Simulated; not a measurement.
The numbers below are computed, except where a source is named.
Ir II, configuration [Kr] 4d10 4f14 5s2 5p4 5d7 6s1 6p2 (not the ground configuration).

Code: a radial shooting solver on a logarithmic mesh with Libxc functionals. Model: Dirac Kohn-Sham, PBEsol, spin-unpolarised, spherical densities, point nucleus; open shells fill j = l - 1/2 first.

Energy parts (eV):
part                       energy
total                  -485684.59
kinetic                 553648.09
electron-nucleus      -1217760.34
Hartree                 187755.92
exchange-correlation     -9328.26

Orbitals (lengths in bohr, moments of r in powers of bohr; <r^-3> diverges for s and p1/2; r(90%) holds 90 % of the orbital's charge):
orbital  occ.  eigenvalue (eV)  <r^-3>       <r^4>   <1/r>  r(90%)
1s1/2       2        -76017.86       -   4.811e-07   92.23  0.0318
2s1/2       2        -13307.00       -  0.00007084   22.57   0.114
2p1/2       2        -12747.86       -  0.00004234   22.52   0.100
2p3/2       4        -11120.85   18740  0.00006396   18.58   0.111
3s1/2       2        -3129.109       -    0.002593   8.284   0.279
3p1/2       2        -2878.759       -    0.002272   8.197   0.271
3p3/2       4        -2522.545    4310    0.003081   7.173   0.292
3d3/2       4        -2104.710   750.0    0.002062   7.071   0.265
3d5/2       6        -2027.717   628.5    0.002261   6.834   0.271
4s1/2       2        -684.8472       -     0.05939   3.496   0.608
4p1/2       2        -579.2840       -     0.06399   3.386   0.620
4p3/2       4        -494.9378    1022     0.08640   3.030   0.669
4d3/2       4        -321.9490   158.1      0.1061   2.823   0.706
4d5/2       6        -306.2873   129.6      0.1163   2.739   0.722
5s1/2       2        -118.4264       -       1.599   1.409    1.38
4f5/2       6         -86.0564   25.86      0.2452   2.340   0.856
5p1/2       2         -84.6991       -       2.278   1.288    1.51
4f7/2       8         -82.9198   24.61      0.2600   2.307   0.869
5p3/2       2         -70.4035   171.2       3.201   1.163    1.65
5d3/2       4         -24.6803   16.30       11.30  0.8783    2.26
5d5/2       3         -23.1053   13.07       12.87  0.8496    2.33
6s1/2       1         -17.6445       -       70.76  0.5189    3.58
6p1/2       2         -10.8118       -       159.3  0.4248    4.39
6p3/2       0          -9.3367   17.45       228.4  0.3847    4.81

The highest occupied level is 6p1/2 at -10.812 eV. The density falls to 0.001 e/bohr^3 at r = 4.52 bohr.

The calculation behind this took 0.24 s of wall time on one thread of Intel Xeon Platinum 8488C. The host was shared with other jobs.
